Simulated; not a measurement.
A set of 12 reactions (group exchange), with CCSD(T)/CBS values in kJ/mol:

```tsv
reaction	ΔE
`C[SiH](C)[N]([GeH3])[SiH2]Cl` + `C=CCCl` → `C[SiH](C)CCl` + `C=C[N]([GeH3])[SiH2]Cl`	87.9
`C=N[CH](F)[GeH3]` + `CO[SiH](C)Cl` → `C[SiH](Cl)[GeH3]` + `C=NC(F)OC`	88.8
`C=CBI` + `[SiH3][SiH3]` → `C=CB[SiH2][SiH3]` + HI	93.1
`NBCCN` + `[SiH3][SeH]` → `NB[SiH2][SeH]` + `CCN`	8.5
`[OH][SnH2][SH]` + `CF` → `F[CH2][SnH2][SH]` + H₂O	56.6
`O=C[SiH2]Br` + `[NH2][GaH2]` → `[NH2][GaH][SiH2]C=O` + HBr	69.9
`OB[SiH2][SiH2]F` + CH₄ → `C[SiH2]BO` + `F[SiH3]`	14.4
`FC(F)CC(F)F` + `CF` → `FCC(F)CC(F)F` + H–F	-28.7
`CBC(C)=S` + `[SiH3][GeH2][Cl]` → `[CH3][GeH]([SiH3])[Cl]` + `BC(C)=S`	1.1
`N[SiH2][SiH](F)[SiH3]` + `C=[Se]` → `[SiH3]C=[Se]` + `N[SiH2][SiH2]F`	-3.8
`[Cl][Ga]([Cl])[Br]` + `C=CC(C)C` → `C=[CH][Ga]([Cl])[Cl]` + `CC(C)Br`	116.7
`COC(C)(C)C#N` + `F[SiH2]Cl` → `N#C[SiH](F)Cl` + `COC(C)C`	-39.1
```

Gas-phase electronic energies from the program, PBE0-D4/def2-TZVP geometries. CCSD(T)/CBS is the MP2 limit (def2-TZVPP, def2-QZVPP) plus CCSD(T) − MP2 in def2-TZVPP, frozen cores. This one scheme is used for every species. Functionals use def2-TZVPP. B3LYP here is the variant with VWN-RPA as its local correlation; programs differ in this. Elements past krypton have def2 core potentials. For Br, Ga, Ge, I, Se, Sn outer-core shells are correlated without core-valence functions, which leaves a few kJ/mol of doubt a bond. Scalar relativity is left out up to krypton. Each species was taken in one conformer, which may not be the lowest. Close contacts that the SMILES don't draw, and that count in the energies: S···B 2.24 Å in `CBC(C)=S`; S···B 2.13 Å in `BC(C)=S`.

(1) Give the mean, mean absolute and largest difference (level minus CCSD(T)/CBS, kJ/mol) for: PBE0-D4, B3LYP-D4, ωB97M-V, B2PLYP, PBE, B3LYP, MP2/def2-TZVPP, SCS-MP2/def2-TZVPP, CCSD(T)/def2-TZVPP, HF/def2-QZVPP, MP2/def2-QZVPP, HF/CBS(def2), MP2/CBS(def2), CCSD/CBS(def2). (Best estimate.)

The largest T1 diagnostic in the set is 0.019, for `BC(C)=S` (customary mark 0.02).

CCSD(T)/CBS is a level of theory with its own doubt, and the functionals carry their triple-zeta basis error, so these figures describe this set and don't rank the functionals.

Results:

(1) The program gave:
| level | mean | mean absolute | largest |
| --- | --- | --- | --- |
| PBE0-D4 | -0.4 | 8.0 | -16.0 |
| B3LYP-D4 | 1.1 | 4.5 | 14.8 |
| ωB97M-V | 1.2 | 3.6 | 10.9 |
| B2PLYP | 1.4 | 3.6 | 14.2 |
| PBE | -2.1 | 10.0 | -20.9 |
| B3LYP | 0.8 | 5.7 | 21.6 |
| MP2/def2-TZVPP | 1.0 | 4.6 | -8.9 |
| SCS-MP2/def2-TZVPP | 1.6 | 5.2 | -10.1 |
| CCSD(T)/def2-TZVPP | 0.0 | 1.9 | 5.3 |
| HF/def2-QZVPP | 7.1 | 12.5 | 28.0 |
| MP2/def2-QZVPP | 1.2 | 5.1 | 10.3 |
| HF/CBS(def2) | 7.1 | 12.6 | 28.0 |
| MP2/CBS(def2) | 1.1 | 5.2 | 11.2 |
| CCSD/CBS(def2) | 0.6 | 1.6 | -3.3 |

Wall-clock times of runs on species here (2 to 19 atoms): PBE0-D4/def2-TZVPP single point (47 runs), 0.15 to 9.5 s each on 2 to 4 threads, plus one NVIDIA H100 GPU for 4 of the runs; CCSD(T)/def2-QZVPP single point (10 runs), 0.75 to 34 s each on 2 to 4 threads, plus one NVIDIA H100 GPU for one of the runs; MP2/def2-QZVPP single point (37 runs), 6.5 to 47 s each on 2 to 4 threads, plus one NVIDIA H100 GPU for 4 of the runs; PBE0-D4/def2-TZVP vibrational analysis (34 runs), 0.8 s to 3.9 min each on 2 to 4 threads, plus one NVIDIA H100 GPU for 2 of the runs. They ran on various AMD EPYC, Arm Neoverse and Intel Xeon processors (where recorded). Some hosts and some GPUs were shared, so the times are rough. The program was a development build.
